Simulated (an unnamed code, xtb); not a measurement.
One start relaxed at several levels (xtb for GFN2-xTB, else the unnamed code in def2-TZVP; the unnamed code runs unrestricted): [disiloxane]+ (intended: bonds 6 H–Si, 2 O–Si), all coordinates scaled by 0.88.

```xyz
9

Si     0.2120     1.0094    -0.9591
O      0.0206    -0.1601    -0.1659
Si    -0.2104    -1.0211     0.9470
H      0.3939     0.5677    -2.1522
H     -0.8499     1.7272    -0.8579
H      1.2429     1.6264    -0.5016
H      0.7337    -0.8216     1.7966
H     -0.1834    -2.2071     0.4527
H     -1.3592    -0.7208     1.4403
```
Charge +1, spin multiplicity 2.

The start has about Cs symmetry, which a relaxation tends to keep; saddle points are then followed down their imaginary modes, and whether a run stops on one can hang on numerical noise. Bonds are judged by distance (1.2 times the sum of covalent radii, 1.32 for bridging hydrogen, 1.5 where pieces are held stiffly; atoms across a flat four-ring of two O, N, S or halogen bridges, and doubly bridged s-block atoms, are not joined).

The multiplicity alone is fixed; the levels may sit in different spatial states.

```tsv
level	first stationary point	lowering from it (kcal/mol)	final structure	point group	O–Si bonds (Å)	Si–H bonds (Å)	lowest mode (cm⁻¹)	rough cost (core-s, shared machine)
GFN2-xTB	saddle of order 2, 124i, 34i cm⁻¹	0.1	same bonds	C2v	1.628	1.455 to 1.481	56	-
PBE	minimum	0.0	same bonds	C2v	1.669	1.480 to 1.518	32	300
PBE0	first-order saddle, 61i cm⁻¹	0.5	same bonds	C2	1.663 to 1.664	1.475 to 1.525	52	1000
```

GFN2-xTB: This xTB method has no spin polarisation; the multiplicity only sets the occupations.
PBE: At the end point <S²> = 0.75.
PBE0: Another start of this set ends 4.78 kcal/mol lower at this level (bonds 2 H–O, 4 H–Si, 1 O–Si, 1 Si–Si; C1).
PBE0: At the end point <S²> = 0.76.
